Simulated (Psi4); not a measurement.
H9NSi3, triplet, geometry from GFN2-xTB (a higher spin typed on purpose: for a closed-shell molecule this is an excited state).

Here is a job for Psi4.
```
memory 2 GB

molecule {
0 3
  Si    0.29588846    1.70251023    0.48373777
  N    -0.00000000    0.00000000    0.00000000
  Si   -1.65400544   -0.53010415   -0.45094223
  Si    1.35811698   -1.17240608   -0.03279554
  H    -1.01382701    2.33135297    0.38956111
  H     0.85534829    1.52194590    1.82432035
  H     1.30231079    2.10473084   -0.50017945
  H    -1.95043645    0.38073295   -1.55785906
  H    -1.49893954   -1.94102467   -0.77486335
  H    -2.39739895   -0.20205199    0.76664074
  H     0.87160691   -2.19407132    0.89578860
  H     1.31856941   -1.61128638   -1.42871119
  H     2.51276655   -0.39032830    0.38530224
}

set basis 3-21g
set reference uks

energy('r2scan')
print_variables()
```

**Question.** What does this run give for the nuclear repulsion energy, <S^2>, number of basis functions, dipole moment?

**Answer.** 
- nuclear repulsion energy = 288.2736 Eh
- <S^2> = 2.005
- number of basis functions = 66
- dipole moment = 0.00 D

These values belong to the state on which the SCF converged, which isn't shown to be the lowest.

**Question.** Roughly what does it cost on one core?

**Answer.** about 40 core-seconds (a rough figure).
